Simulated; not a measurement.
`B[SiH2][CH2][GeH3]` and `B[SiH2]CCl` differ in one atom or group.

PBE0-D4/def2-TZVP geometries, multiplicity 1. Each molecule was computed in one conformer, which needn't be the lowest.

Scalar relativity is left out up to krypton.

```csv
property,`B[SiH2][CH2][GeH3]`
LUMO energy (B3LYP/def2-TZVPP) / eV,-2.61
HOMO–LUMO gap (B3LYP/def2-TZVPP) / eV,5.12
LUMO energy (PBE/def2-TZVPP) / eV,-3.42
LUMO energy (PBE0/def2-TZVPP) / eV,-2.40
HOMO energy (B3LYP/def2-TZVPP) / eV,-7.73
size of the dipole moment (B3LYP/def2-TZVPP) / D,0.98
```

Question: What does the change do to each property? (Estimate.)

Answer: Computed: 
```tsv
property	`B[SiH2]CCl`	shift
LUMO energy (B3LYP/def2-TZVPP) / eV	-1.16	1.45
HOMO–LUMO gap (B3LYP/def2-TZVPP) / eV	6.41	1.29
LUMO energy (PBE/def2-TZVPP) / eV	-1.95	1.47
LUMO energy (PBE0/def2-TZVPP) / eV	-0.97	1.43
HOMO energy (B3LYP/def2-TZVPP) / eV	-7.57	0.16
size of the dipole moment (B3LYP/def2-TZVPP) / D	2.19	1.21
```

With PBE0 the HOMO rises by 0.16 eV and the LUMO rises by 1.43 eV, so the gap widens by about 1.27 eV. PBE moves the HOMO by 0.19 eV and ωB97M-V by 0.12 eV. Dipoles are sizes alone; their direction can turn.

B3LYP here is the variant with VWN-RPA as its local correlation; programs differ in this.

Positive LUMOs are unbound, so they and the gaps depend on the basis.

Wall times of runs on species here (10 to 13 atoms): PBE0-D4/def2-TZVPP single point (2 runs), 4.1 to 6 s each on 2 to 4 threads; B97M-V/def2-TZVPP single point, 15 s on 2 threads; PBE0-D4/def2-TZVP relaxation (2 runs), 42 to 49 s each on 2 to 4 threads; PBE0-D4/def2-TZVP vibrational analysis, 2.9 min on 2 threads. They ran on Arm Neoverse V1 or Arm Neoverse V2. The hosts were shared, so the times are rough. The program was a development build.
